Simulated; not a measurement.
## Nudged elastic band run: C₂H₇Ga

The input (input.yaml):

```yaml
crystal:
  periodic: [false, false, false]
  atoms:
    - { symbol: Ga, position_ang: [0.213339, 0.039249, 0.110183] }
    - { symbol: H, position_ang: [0.201347, 0.023159, 1.689207] }
    - { symbol: H, position_ang: [1.600415, 0.104896, -0.64323] }
    - { symbol: C, position_ang: [-1.484132, -0.029034, -0.902787] }
    - { symbol: H, position_ang: [-1.993308, -0.957513, -0.614247] }
    - { symbol: H, position_ang: [-2.130914, 0.768776, -0.517723] }
    - { symbol: C, position_ang: [-1.35895, 0.063377, -2.418024] }
    - { symbol: H, position_ang: [-2.333393, 0.004368, -2.913191] }
    - { symbol: H, position_ang: [-0.895512, 1.003151, -2.72974] }
    - { symbol: H, position_ang: [-0.740995, -0.742031, -2.823647] }
basis:
  gaussian: { orbitals: def2-mTZVP }
hamiltonian:
  xc: pbe0
  dispersion: d4
neb:
  order_check: false
  images: 9
  f_tol: 0.05
  max_iterations: 60
  final_atoms:
    - { symbol: Ga, position_ang: [-0.35294219, 0.2471263, -0.18785956] }
    - { symbol: H, position_ang: [3.0407895, -0.08413527, 2.42645849] }
    - { symbol: H, position_ang: [2.48733541, 0.02027892, 1.93670267] }
    - { symbol: C, position_ang: [-2.04438291, 0.009514, -1.32363562] }
    - { symbol: H, position_ang: [-2.52272514, -0.94304765, -1.05492065] }
    - { symbol: H, position_ang: [-2.76966078, 0.79000938, -1.05328363] }
    - { symbol: C, position_ang: [-1.75185116, 0.05053781, -2.82291284] }
    - { symbol: H, position_ang: [-2.65225285, -0.07913173, -3.43270731] }
    - { symbol: H, position_ang: [-1.30396216, 1.00311769, -3.12499313] }
    - { symbol: H, position_ang: [-1.0524507, -0.73587145, -3.12604742] }
  initial_path:
    images:
      - { positions_ang: [[0.213339, 0.039249, 0.110183], [0.201347, 0.023159, 1.689207], [1.600415, 0.104896, -0.64323], [-1.484132, -0.029034, -0.902787], [-1.993308, -0.957513, -0.614247], [-2.130914, 0.768776, -0.517723], [-1.35895, 0.063377, -2.418024], [-2.333393, 0.004368, -2.913191], [-0.895512, 1.003151, -2.72974], [-0.740995, -0.742031, -2.823647]] }
      - { positions_ang: [[0.17096075, 0.03197303, 0.08793937], [0.40501017, 0.01967579, 1.60797186], [1.62504443, 0.08438532, -0.43304333], [-1.53020458, -0.02292731, -0.92000535], [-2.0497086, -0.95153844, -0.64258593], [-2.16818316, 0.79158987, -0.55129707], [-1.37517957, 0.06388756, -2.43092782], [-2.33829495, -0.03942565, -2.93860826], [-0.94441489, 1.02210211, -2.73578959], [-0.7171326, -0.72132427, -2.80685288]] }
      - { positions_ang: [[0.1285825, 0.02469705, 0.06569574], [0.60867334, 0.01619259, 1.52673672], [1.64967385, 0.06387463, -0.22285667], [-1.57627717, -0.01682062, -0.93722369], [-2.10610921, -0.94556388, -0.67092486], [-2.20545231, 0.81440373, -0.58487114], [-1.39140914, 0.06439813, -2.44383163], [-2.34319689, -0.0832193, -2.96402552], [-0.99331777, 1.04105321, -2.74183918], [-0.6932702, -0.70061754, -2.79005876]] }
      - { positions_ang: [[0.08620425, 0.01742108, 0.04345211], [0.81233651, 0.01270938, 1.44550157], [1.67430328, 0.04336395, -0.01267], [-1.62234975, -0.01071393, -0.95444204], [-2.16250981, -0.93958933, -0.69926378], [-2.24272147, 0.8372176, -0.61844521], [-1.40763871, 0.06490869, -2.45673545], [-2.34809884, -0.12701295, -2.98944278], [-1.04222066, 1.06000432, -2.74788876], [-0.66940779, -0.67991082, -2.77326465]] }
      - { positions_ang: [[0.043826, 0.0101451, 0.02120848], [1.01599968, 0.00922618, 1.36426643], [1.69893271, 0.02285327, 0.19751666], [-1.66842234, -0.00460724, -0.97166039], [-2.21891042, -0.93361477, -0.72760271], [-2.27999063, 0.86003146, -0.65201928], [-1.42386828, 0.06541926, -2.46963927], [-2.35300078, -0.1708066, -3.01486005], [-1.09112354, 1.07895542, -2.75393835], [-0.64554539, -0.65920409, -2.75647053]] }
      - { positions_ang: [[0.00144775, 0.00286913, -0.00103515], [1.21966285, 0.00574297, 1.28303129], [1.72356213, 0.00234258, 0.40770333], [-1.71449492, 0.00149945, -0.98887874], [-2.27531102, -0.92764021, -0.75594164], [-2.31725979, 0.88284533, -0.68559335], [-1.44009785, 0.06592982, -2.48254308], [-2.35790273, -0.21460024, -3.04027731], [-1.14002643, 1.09790653, -2.75998794], [-0.62168299, -0.63849736, -2.73967641]] }
      - { positions_ang: [[-0.06943024, 0.05172056, -0.03840003], [1.58388818, -0.01223267, 1.51171673], [1.87631679, 0.00592985, 0.71350319], [-1.78047252, 0.00310236, -1.05583011], [-2.32479384, -0.9307217, -0.81573744], [-2.40773999, 0.86427814, -0.75913141], [-1.50244852, 0.06285142, -2.55061704], [-2.41677275, -0.18750654, -3.11876331], [-1.17281358, 1.07894876, -2.83298898], [-0.70783653, -0.65797218, -2.81695061]] }
      - { positions_ang: [[-0.14030823, 0.10057199, -0.07576491], [1.94811351, -0.03020832, 1.74040217], [2.02907144, 0.00951712, 1.01930306], [-1.84645012, 0.00470527, -1.12278149], [-2.37427667, -0.93380319, -0.87553325], [-2.49822019, 0.84571095, -0.83266946], [-1.56479918, 0.05977302, -2.61869099], [-2.47564278, -0.16041284, -3.19724931], [-1.20560072, 1.05999099, -2.90599001], [-0.79399008, -0.677447, -2.89422482]] }
      - { positions_ang: [[-0.21118622, 0.14942343, -0.11312979], [2.31233884, -0.04818397, 1.96908761], [2.1818261, 0.01310438, 1.32510293], [-1.91242772, 0.00630818, -1.18973287], [-2.42375949, -0.93688467, -0.93532905], [-2.58870038, 0.82714376, -0.90620752], [-1.62714984, 0.05669462, -2.68676494], [-2.5345128, -0.13331914, -3.27573531], [-1.23838787, 1.04103322, -2.97899105], [-0.88014362, -0.69692182, -2.97149902]] }
      - { positions_ang: [[-0.28206421, 0.19827486, -0.15049467], [2.67656417, -0.06615962, 2.19777305], [2.33458076, 0.01669165, 1.6309028], [-1.97840531, 0.00791109, -1.25668424], [-2.47324231, -0.93996616, -0.99512485], [-2.67918058, 0.80857657, -0.97974557], [-1.6895005, 0.05361621, -2.75483889], [-2.59338283, -0.10622544, -3.35422131], [-1.27117502, 1.02207546, -3.05199209], [-0.96629716, -0.71639663, -3.04877322]] }
      - { positions_ang: [[-0.35294219, 0.2471263, -0.18785956], [3.0407895, -0.08413527, 2.42645849], [2.48733541, 0.02027892, 1.93670267], [-2.04438291, 0.009514, -1.32363562], [-2.52272514, -0.94304765, -1.05492065], [-2.76966078, 0.79000938, -1.05328363], [-1.75185116, 0.05053781, -2.82291284], [-2.65225285, -0.07913173, -3.43270731], [-1.30396216, 1.00311769, -3.12499313], [-1.0524507, -0.73587145, -3.12604742]] }
```

Run as:

```bash
$ dft run input.yaml --threads 2 --pin off --max-ram 3072MiB --backend cpu --events-out ev --progress --plain --runs-dir out
```

Output, in part (warnings, iteration lines, the closing report on the highest movable image, with atoms numbered from 0):

```
NEB end point (image 0): max|allowed force component| = 4.659e-3 eV/Å (the criterion of neb.relax_end_points is 1.000e-2)
NEB end point (image 10): max|allowed force component| = 2.533e-2 eV/Å (the criterion of neb.relax_end_points is 1.000e-2)
NEB iter   1: max|band force component| = 3.953e0 eV/Å  barrier→ = 4.4654 eV  barrier← = 3.5592 eV  Δτ_max = 0.1987 Å  (297 SCF iters)
NEB iter   2: max|band force component| = 3.575e0 eV/Å  barrier→ = 4.1971 eV  barrier← = 3.2909 eV  Δτ_max = 0.1986 Å  (276 SCF iters)
NEB iter   3: max|band force component| = 2.481e0 eV/Å  barrier→ = 3.3892 eV  barrier← = 2.4831 eV  Δτ_max = 0.1998 Å  (266 SCF iters)
NEB iter   4: max|band force component| = 2.085e0 eV/Å  barrier→ = 2.9300 eV  barrier← = 2.0238 eV  Δτ_max = 0.1992 Å  (255 SCF iters)
NEB iter   5: max|band force component| = 1.725e0 eV/Å  barrier→ = 2.9604 eV  barrier← = 2.0542 eV  Δτ_max = 0.2000 Å  (259 SCF iters)
NEB iter   6: max|band force component| = 2.238e0 eV/Å  barrier→ = 2.8546 eV  barrier← = 1.9484 eV  Δτ_max = 0.1016 Å  (256 SCF iters)
NEB iter   7: max|band force component| = 1.606e0 eV/Å  barrier→ = 2.6849 eV  barrier← = 1.7788 eV  Δτ_max = 0.1026 Å  (261 SCF iters)
NEB iter   8: max|band force component| = 1.091e0 eV/Å  barrier→ = 2.4067 eV  barrier← = 1.5006 eV  Δτ_max = 0.0996 Å  (258 SCF iters)
NEB iter   9: max|band force component| = 1.082e0 eV/Å  barrier→ = 2.1192 eV  barrier← = 1.2131 eV  Δτ_max = 0.0500 Å  (250 SCF iters)
NEB iter  10: max|band force component| = 8.922e-1 eV/Å  barrier→ = 2.2209 eV  barrier← = 1.3148 eV  Δτ_max = 0.0500 Å  (252 SCF iters)
NEB iter  11: max|band force component| = 5.413e-1 eV/Å  barrier→ = 2.2881 eV  barrier← = 1.3820 eV  Δτ_max = 0.0995 Å  (246 SCF iters)
NEB iter  12: max|band force component| = 7.719e-1 eV/Å  barrier→ = 2.4019 eV  barrier← = 1.4957 eV  Δτ_max = 0.0988 Å  (243 SCF iters)
NEB iter  13: max|band force component| = 9.343e-1 eV/Å  barrier→ = 2.5023 eV  barrier← = 1.5961 eV  CI = image 3  Δτ_max = 0.1988 Å  (246 SCF iters)
NEB iter  14: max|band force component| = 2.417e0 eV/Å  barrier→ = 2.6283 eV  barrier← = 1.7221 eV  CI = image 3  Δτ_max = 0.1003 Å  (254 SCF iters)
NEB iter  15: max|band force component| = 1.059e0 eV/Å  barrier→ = 2.6213 eV  barrier← = 1.7152 eV  CI = image 3  Δτ_max = 0.2000 Å  (242 SCF iters)
NEB iter  16: max|band force component| = 3.941e-1 eV/Å  barrier→ = 2.6176 eV  barrier← = 1.7115 eV  CI = image 3  Δτ_max = 0.1529 Å  (246 SCF iters)
NEB iter  17: max|band force component| = 2.186e-1 eV/Å  barrier→ = 2.6140 eV  barrier← = 1.7079 eV  CI = image 3  Δτ_max = 0.0566 Å  (239 SCF iters)
NEB iter  18: max|band force component| = 8.774e-2 eV/Å  barrier→ = 2.6075 eV  barrier← = 1.7014 eV  CI = image 3  Δτ_max = 0.0644 Å  (229 SCF iters)
NEB iter  19: max|band force component| = 3.158e-2 eV/Å  barrier→ = 2.6074 eV  barrier← = 1.7012 eV  CI = image 3  Δτ_max = 0.0000 Å  (460 SCF iters)
Total energy: -54553.98393088 eV, -2004.8219314412 hartree
Atom 0 at     0.621783     0.113132    -0.521523 Å, force     0.012537    -0.006833     0.007133 eV/Å
Atom 1 at     0.200952    -0.027309     1.286994 Å, force     0.009415    -0.000997     0.003920 eV/Å
Atom 2 at     1.482736     0.103253     0.801746 Å, force    -0.015924     0.002290    -0.008764 eV/Å
Atom 3 at    -1.303710    -0.012409    -1.015698 Å, force    -0.007677     0.013825    -0.001241 eV/Å
Atom 4 at    -1.685337    -0.939910    -0.581366 Å, force     0.000753    -0.004599     0.000314 eV/Å
Atom 5 at    -1.817314     0.795939    -0.488146 Å, force    -0.000057    -0.002713    -0.004687 eV/Å
Atom 6 at    -1.552476     0.049518    -2.514000 Å, force     0.001957    -0.001231    -0.006613 eV/Å
Atom 7 at    -2.622684    -0.013612    -2.735679 Å, force    -0.001644    -0.001227     0.002127 eV/Å
Atom 8 at    -1.184098     0.980337    -2.951734 Å, force    -0.000908     0.002111     0.003879 eV/Å
Atom 9 at    -1.061955    -0.770540    -3.043793 Å, force     0.001548    -0.000627     0.003931 eV/Å
Dipole moment:    -0.184310    -0.003552    -0.184184 e Å
```

The run converged. A structure lower than the last end lies on the path between it and the top, so the climb from that side starts below the end, which may itself be a saddle point or a shallow side well. Neighbouring images differ by up to 1.7 eV, so the band resolves the path poorly. A vibrational analysis at the climbing image gives one clearly imaginary mode, 1283i cm⁻¹: a first-order saddle point. The orbitals stay closed-shell, which can raise the energy where a bond breaks towards radicals; this wasn't checked here.

Final band (atoms are numbered from 1 in the order of the input):

```json
{"image": "0", "path coordinate (Å)": "0.00", "energy (eV)": "0.00", "Ga1–H2 (Å)": "1.58", "Ga1–H3 (Å)": "1.58", "H2–H3 (Å)": "2.72"}
{"image": "1", "path coordinate (Å)": "0.78", "energy (eV)": "0.10", "Ga1–H2 (Å)": "1.58", "Ga1–H3 (Å)": "1.57", "H2–H3 (Å)": "2.65"}
{"image": "2", "path coordinate (Å)": "1.55", "energy (eV)": "0.87", "Ga1–H2 (Å)": "1.59", "Ga1–H3 (Å)": "1.53", "H2–H3 (Å)": "2.16"}
{"image": "3", "path coordinate (Å)": "2.33", "energy (eV)": "2.61", "Ga1–H2 (Å)": "1.86", "Ga1–H3 (Å)": "1.58", "H2–H3 (Å)": "1.38"}
{"image": "4", "path coordinate (Å)": "3.23", "energy (eV)": "0.97", "Ga1–H2 (Å)": "2.60", "Ga1–H3 (Å)": "2.36", "H2–H3 (Å)": "0.76"}
{"image": "5", "path coordinate (Å)": "4.13", "energy (eV)": "0.90", "Ga1–H2 (Å)": "3.34", "Ga1–H3 (Å)": "2.97", "H2–H3 (Å)": "0.75"}
{"image": "6", "path coordinate (Å)": "5.04", "energy (eV)": "0.90", "Ga1–H2 (Å)": "3.79", "Ga1–H3 (Å)": "3.24", "H2–H3 (Å)": "0.75"}
{"image": "7", "path coordinate (Å)": "5.94", "energy (eV)": "0.91", "Ga1–H2 (Å)": "4.02", "Ga1–H3 (Å)": "3.36", "H2–H3 (Å)": "0.75"}
{"image": "8", "path coordinate (Å)": "6.84", "energy (eV)": "0.91", "Ga1–H2 (Å)": "4.18", "Ga1–H3 (Å)": "3.47", "H2–H3 (Å)": "0.75"}
{"image": "9", "path coordinate (Å)": "7.75", "energy (eV)": "0.91", "Ga1–H2 (Å)": "4.24", "Ga1–H3 (Å)": "3.51", "H2–H3 (Å)": "0.75"}
{"image": "10", "path coordinate (Å)": "8.65", "energy (eV)": "0.91", "Ga1–H2 (Å)": "4.30", "Ga1–H3 (Å)": "3.55", "H2–H3 (Å)": "0.75"}
```

Time of the run: 6.5 min on 2 threads of Arm Neoverse V1, with other jobs on the host, peak memory 0.21 GiB.
